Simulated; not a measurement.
The polonium ion Po73+, 11 electrons, occupied as [Ne] 3s1. Calculated with a radial shooting solver on a logarithmic mesh with Libxc functionals: Dirac Kohn-Sham, PBE, spin-unpolarised, spherical densities, point nucleus.

Normalised radial functions P(r) = r R(r) (large component), r in bohr:

```
   r/bohr * 3p1/2 (the largest magnitude, 2.86, reaches the edge; | marks zero)
 0.001745                             |*
 0.002165                             |*
 0.002688                             | *
 0.003336                             | *
 0.004107                             |  *
 0.005097                             |   *
 0.006326                             |    *
 0.007851                             |     *
 0.009744                             |       *
  0.01209                             |         *
  0.01489                             |           *
  0.01848                             |             *
  0.02293                             |               *
  0.02846                             |                *
  0.03533                             |               *
  0.04384                             |            *
  0.05398                             |      *
    0.067                           * |
  0.08315                *            |
   0.1032       *                     |
   0.1281  *                          |
   0.1577   *                         |
   0.1957          *                  |
   0.2429                  *          |
   0.3015                        *    |
   0.3741                            *|
   0.4643                             *
```

3p1/2 (empty): eigenvalue -9472.9 eV, 1 radial node at r = 0.0640 bohr, <r> = 0.144 bohr, 90 % of the charge inside 0.215 bohr.

The run behind this took 0.11 s of wall time on one thread (processor not recorded).
